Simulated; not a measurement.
Reactions of `C=C[Si](N)(N)Cl`.

Gas-phase electronic energies from the program, PBE0-D4/def2-TZVP geometries. CCSD(T)/CBS adds triple-zeta CCSD(T) − MP2 to the extrapolated MP2 energy (def2 sets, frozen cores). This one scheme is used for every species. def2 core potentials past Kr. For Br, Se, Ta outer-core shells are correlated without core-valence functions, which leaves a few kJ/mol of doubt a bond. Scalar relativity is left out up to krypton. Each species was taken in one conformer, which may not be the lowest.

Question: Order these by ΔE at CCSD(T)/CBS, lowest first. (Estimate.)
A. `C=C[Si](N)(N)Cl` + HBr → `N[Si](N)(Cl)Br` + `C=C`
B. `C=C[Si](N)(N)Cl` + `N=C[SeH]` → `C=C/N=C\[SeH]` + `N[SiH](N)Cl`
C. `C=C[Si](N)(N)Cl` + `[NH]=[Ta]([NH2])([OH])[OH]` → `C=C[Si](N)(O)Cl` + `[NH]=[Ta]([NH2])([NH2])[OH]`
D. `C=C[Si](N)(N)Cl` + `CB(F)O[SiH3]` → `C=C[Si](N)(Cl)O[SiH3]` + `CB(N)F`
E. `C=C[Si](N)(N)Cl` → `C=CCl` + `N[Si]N`
F. `C=C[Si](N)(N)Cl` + HBr → `C=C[Si](N)(N)Br` + HCl

Answer: A (-22.5 kcal/mol), D (-9.6 kcal/mol), F (+0.5 kcal/mol), C (+3.4 kcal/mol), B (+8.6 kcal/mol), E (+73.1 kcal/mol).

Largest T1 diagnostic: 0.018, for `[NH]=[Ta]([NH2])([OH])[OH]`.

Wall times of runs on species here: PBE0-D4/def2-TZVP vibrational analysis (12 runs), 1.5 s to 4.7 min each. They ran on 2 to 4 threads of various AMD EPYC, Arm Neoverse and Intel Xeon processors (where recorded). Some shared hosts; development build.
